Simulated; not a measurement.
Reactions of C$_{2}$H$_{5}$ClSSi (`C=C(Cl)[SiH2]S`).

Computed with an electronic-structure code on PBE0-D4/def2-TZVP structures; ΔE is electronic, products minus reactants. CCSD(T)/CBS adds triple-zeta CCSD(T) − MP2 to the extrapolated MP2 energy (def2 sets, frozen cores). This one scheme is used for every species. Functionals use def2-TZVPP. B3LYP here is the variant with VWN-RPA as its local correlation; programs differ in this. For Ga outer-core shells are correlated without core-valence functions, which leaves a few kJ/mol of doubt a bond. Scalar relativity is left out up to krypton. Each species was taken in one conformer, which may not be the lowest. Close contacts that the SMILES don't draw, and that count in the energies: S···Al 2.57 Å in `C=[C]([AlH2])[SiH2]S`; S···Ga 2.84 Å in `[CH3][GaH][SiH2]S`; Al···Cl 2.59 Å in `C=C(Cl)[SiH2][AlH2]`.

| reaction | CCSD(T)/CBS(def2) (kJ/mol) |
| --- | --- |
| `C=C(Cl)[SiH2]S` + `O[SiH3]` → `C=C(Cl)O[SiH3]` + `[SiH3]S` | ? |
| `C=C(Cl)[SiH2]S` → `C=CCl` + `[SiH]S` | 170 |
| `C=C(Cl)[SiH2]S` + `[AlH3]` → `C=[C]([AlH2])[SiH2]S` + HCl | -90 |
| `C=C(Cl)[SiH2]S` + H₂ → `C=C[SiH2]S` + HCl | -74 |
| `C=C(Cl)[SiH2]S` + `[CH3][GaH2]` → `[CH3][GaH][SiH2]S` + `C=CCl` | ? |
| `C=C(Cl)[SiH2]S` + `[AlH3]` → `C=C(Cl)[SiH2][AlH2]` + H₂S | 39 |

Question: Fill in the missing values. (Estimate.)

Answer: The calculation gave: `C=C(Cl)[SiH2]S` + `O[SiH3]` → `C=C(Cl)O[SiH3]` + `[SiH3]S`: +70.7 kJ/mol; `C=C(Cl)[SiH2]S` + `[CH3][GaH2]` → `[CH3][GaH][SiH2]S` + `C=CCl`: -10.6 kJ/mol.

Largest T1 diagnostic: 0.016, for `[SiH]S`.

Wall-clock times of runs on species here (2 to 12 atoms): PBE0-D4/def2-TZVPP single point (15 runs), 0.05 to 4.7 s each; CCSD(T)/def2-TZVPP single point (15 runs), 0.1 s to 2.7 min each; PBE0-D4/def2-TZVP relaxation (15 runs), 0.15 s to 1.8 min each; PBE0-D4/def2-TZVP vibrational analysis (12 runs), 0.15 s to 3.7 min each. They ran on 2 to 4 threads of various AMD EPYC, Arm Neoverse and Intel Xeon processors (where recorded). Some hosts were shared with other jobs. The program was a development build.
